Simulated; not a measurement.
Ga(NCMe)H3 (C₂H₆GaN). Charge 0, multiplicity 1. Geometry r2SCAN-D4/def2-SVP, basis def2-TZVP.

| run | HOMO (eV) | LUMO (eV) |
| --- | --- | --- |
| A | -6.88 | -0.95 |
| B | -7.09 | -0.84 |
| C | -9.68 | 1.72 |
| D | -6.15 | -1.82 |
| E | -8.42 | 0.59 |
| F | -5.98 | -1.52 |

B3LYP takes the VWN-RPA correlation. HSE06 is defined as in plane-wave codes, on full-range PBE exchange.

Task: The runs used B3LYP, BHLYP, BLYP, HSE06, LDA (SPW92), ωB97X-V. Estimate which is which.

Result: A HSE06 (range-separated); B B3LYP (20 % exact exchange); C ωB97X-V (range-separated); D LDA (SPW92) (0 % exact exchange); E BHLYP (50 % exact exchange); F BLYP (0 % exact exchange). Exact exchange lowers occupied and raises empty levels; among semilocal functionals meta-GGAs tend to open the gap a little, and such runs are hard to tell apart. The gap grows from 4.33 eV (LDA (SPW92)) to 11.40 eV (ωB97X-V).

Timing: 6 timed runs behind this (inputs of 10 atoms) took 0.7 to 3.5 s of wall time each (median 1.5 s), on 4 threads of AMD EPYC 7B13. Among them: wB97X-V/def2-TZVP single point, 3.5 s. The hosts were shared, and the program was a development build.
